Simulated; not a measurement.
Vertical singlet–triplet gap (eV) of eight silicon and germanium compounds: PBE beside PBE0, computed with an electronic-structure code for isolated molecules in the bases named; differences from unrounded values. The eight are the first of their class met in an unordered collection, after screening for sound electronic states; none was chosen by its value. Functionals give these values as differences of separate SCF runs (ΔSCF), EOM-CCSD as a root; each molecule has one DFT geometry for both levels.

```tsv
molecule	basis	PBE0
GeCl2, SMILES [Cl][Ge][Cl] (connectivity only; charge and spin as stated), neutral, multiplicity 1	def2-TZVPD	2.72
CH₅FOSi, SMILES F[Si@H](C)O	def2-SVPD	7.66
Si(H)(PH2)3 (H7P3Si), SMILES P[SiH](P)P	def2-SVPD	5.19
CH3FO2Si2, SMILES [Si@@H]1(OC(=O)[SiH2]1)F	def2-SVPD	3.93
C₂H₇GeN, SMILES [CH](=C)[GeH2][NH2]	def2-SVPD	4.16
Cl3HOSi, SMILES O[Si](Cl)(Cl)Cl	def2-SVPD	7.23
C2H3ClF2Si, SMILES F[SiH](F)/C=C\Cl	def2-SVPD	3.71
CH5ClFNSi, SMILES C[Si@@](N)(F)Cl	def2-SVPD	6.66
```

Problem. Estimate the PBE values and say how PBE differs from PBE0 over the set. (Estimate from the structure and the level; the computed values follow.)

Solution. 
```csv
molecule,PBE,difference
"GeCl2, SMILES [Cl][Ge][Cl] (connectivity only; charge and spin as stated), neutral, multiplicity 1",2.80,0.07
"CH₅FOSi, SMILES F[Si@H](C)O",7.13,-0.53
"Si(H)(PH2)3 (H7P3Si), SMILES P[SiH](P)P",4.83,-0.36
"CH3FO2Si2, SMILES [Si@@H]1(OC(=O)[SiH2]1)F",3.84,-0.09
"C₂H₇GeN, SMILES [CH](=C)[GeH2][NH2]",4.25,0.09
"Cl3HOSi, SMILES O[Si](Cl)(Cl)Cl",6.49,-0.75
"C2H3ClF2Si, SMILES F[SiH](F)/C=C\Cl",3.82,0.11
"CH5ClFNSi, SMILES C[Si@@](N)(F)Cl",6.41,-0.25
```
PBE lies below PBE0 in 5 and above it in 3 of the eight; the mean signed difference is -0.21 and the largest -0.75 eV.
